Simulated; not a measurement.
The numbers below are computed, except where a source is named.
Kinetic energies: the exact non-interacting value of the Kohn-Sham orbitals and orbital-free approximations, as 100 (|E| - |E exact|)/|E exact|, negative where the magnitude is too small. Species: Ar3+ [Ne] 3s2 3p3; Mo38+ [He] 2s2; Mn+ [Ar] 3d5 4s1; Cu [Ar] 3d10 4s1. Code: a radial shooting solver on a logarithmic mesh with Libxc functionals. Model: non-relativistic Kohn-Sham, r2SCAN, spin-polarised, spherical densities, point nucleus; meta-GGA in the generalised Kohn-Sham scheme. Every spin shell is full or empty, so the densities are truly spherical. Functionals are evaluated on that one density, not self-consistently.

| functional | Ar3+ | Mo38+ | Mn+ | Cu |
|---|---|---|---|---|
| exact (hartree) | 523.926 | 2139.64 | 1149.83 | 1639.32 |
| Thomas-Fermi | -7.07 | -11.24 | -6.59 | -6.43 |
| von Weizsacker | -40.93 | -13.59 | -47.22 | -50.03 |
| TF + vW | +52.00 | +75.17 | +46.19 | +43.53 |
| TF + vW/9 | -0.51 | -1.64 | -0.73 | -0.88 |
| TF + vW/5 | +4.74 | +6.05 | +3.96 | +3.56 |
| revAPBEK | +0.65 | -0.80 | +0.40 | +0.22 |
| Thakkar | -0.06 | -1.42 | -0.35 | -0.55 |
| Pearson | -1.44 | -5.52 | -1.30 | -1.32 |
| PG1 | +23.95 | +40.81 | +20.37 | +18.77 |
| DePristo-Kress | +0.10 | -2.70 | -0.05 | -0.20 |
| Ernzerhof | +0.09 | +0.27 | -0.27 | -0.49 |

Timing: 4 timed runs behind this needed 0.08 to 0.22 s of wall time each, on one thread (processor not recorded).
